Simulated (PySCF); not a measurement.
HfO$_{2}$, charge +1, doublet, geometry from GFN2-xTB (such geometries of metal compounds can be far from the true shape) (the multiplicity is a formal guess) (core potentials on Hf); B3LYP/def2-SVP, IEF-PCM(water) in PySCF.

This input is right and runs as meant.

Input for PySCF:
```python
from pyscf import gto, scf, dft, solvent

mol = gto.Mole()
mol.atom = '''
    Hf    0.128040   -0.102617    0.125055
    O     0.522542    0.714429   -1.480369
    O    -1.674899    0.209120    0.354872
'''
mol.basis = 'def2-svp'
mol.ecp = {'Hf': 'def2-svp'}
mol.charge = 1
mol.spin = 1
mol.verbose = 4
mol.build()

mf = dft.UKS(mol)
mf.xc = 'b3lyp'
mf = mf.PCM()
mf.with_solvent.method = 'IEF-PCM'
mf.with_solvent.eps = 78.3553
mf.kernel()
```

It converges to -198.19624 Eh.

Edit:
```diff
 mf = mf.PCM()
-mf.with_solvent.method = 'IEF-PCM'
+mf.with_solvent.method = 'IEFPCM-SMD'
 mf.with_solvent.eps = 78.3553
```

**Question.** Predict the outcome of the edited job.

**Answer.** The model's name is misspelt. The program stops before any SCF cycle: `RuntimeError: Unknown implicit solvent model: IEFPCM-SMD`.

Edit:
```diff
 mf.xc = 'b3lyp'
-mf = mf.PCM()
-mf.with_solvent.method = 'IEF-PCM'
-mf.with_solvent.eps = 78.3553
+mf.PCM()
 mf.kernel()
```

**Question.** What does the program do after this edit?

**Answer.** mf.PCM() returns a new object, which wasn't kept. The run ends without an error, but with the wrong result: -198.04368 Eh against -198.19624 Eh for the correct input (95.7 kcal/mol). Signs: <S^2> 0.80 in place of 0.79.

Edit:
```diff
 mf.with_solvent.method = 'IEF-PCM'
-mf.with_solvent.eps = 78.3553
+mf.with_solvent.eps = 1.78
 mf.kernel()
```

**Question.** What happens when this is run?

**Answer.** The optical dielectric constant of water was typed for the static one. The run ends without an error, but with the wrong result: -198.10526 Eh against -198.19624 Eh for the correct input (57.09 kcal/mol).
